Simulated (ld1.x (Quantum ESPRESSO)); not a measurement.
**PW91 PAW dataset for carbon (C), scalar-relativistic all-electron reference.**

carbon, PAW, made with ld1.x (Quantum ESPRESSO) 7.5 (PW91, scalar-relativistic). Core [He], reference 2s1.75 2p2.25. Waves: 2s (bound): rcut 0.70, rcutus 0.85 bohr; 2s channel at 2.95 Ry: rcut 0.70, rcutus 0.85 bohr; 2p (bound): rcut 1.60, rcutus 1.90 bohr; 2p channel at 4.75 Ry: rcut 1.60, rcutus 1.90 bohr. Local part: all-electron potential smoothed inside 0.65 bohr (lloc = -1). Core correction: Bessel-smoothed model core inside 0.45 bohr. Augmentation charge: PSQ, inside the norm-conserving radii.

All-electron outer shells of the reference configuration (PW91, scalar-relativistic, ld1.x):

| shell | level (eV) | outermost node (bohr) | outermost maximum (bohr) |
| --- | --- | --- | --- |
| 1s | -273.95 | – | 0.17 |
| 2s | -13.91 | 0.38 | 1.22 |
| 2p | -5.45 | – | 1.20 |

(1) Estimate the cutoffs (Ry, on a coarse ladder) from which the occupation-weighted sum of valence levels, in a spherical-Bessel basis at the reference potential, stays within 10 and 1 mRy of its value at 400 Ry.

(2) What does a ghost test show?

(3) Is the overlap operator S = 1 + Σ q|β⟩⟨β| positive definite (Bessel basis up to 400 Ry)?

(4) Which valence shell sets the plane-wave cutoff?

Results:

(1) 25 Ry and 60 Ry.

(2) Ghost state, extra bound levels that the all-electron valence spectrum of the same l lacks: s at -79.4 eV. A true bound ghost makes a file unfit for plane-wave use.

(3) Yes: its lowest eigenvalue is 0.67 (s channel).

(4) 2s: its level needs 60 Ry to come within 1 mRy, against 21 Ry for 2p.

Its largest configuration-test error is -54 meV (2s1 2p0). 2 of 7 tests not solved or not reliable. Not counted: 2s2 2p0 (solver errors, printed error -31.5 eV); 2s2 2p2.3 (solver errors, printed error -141 eV).

Timing: the run behind this took 1.3 s of wall time on one thread (processor not recorded).
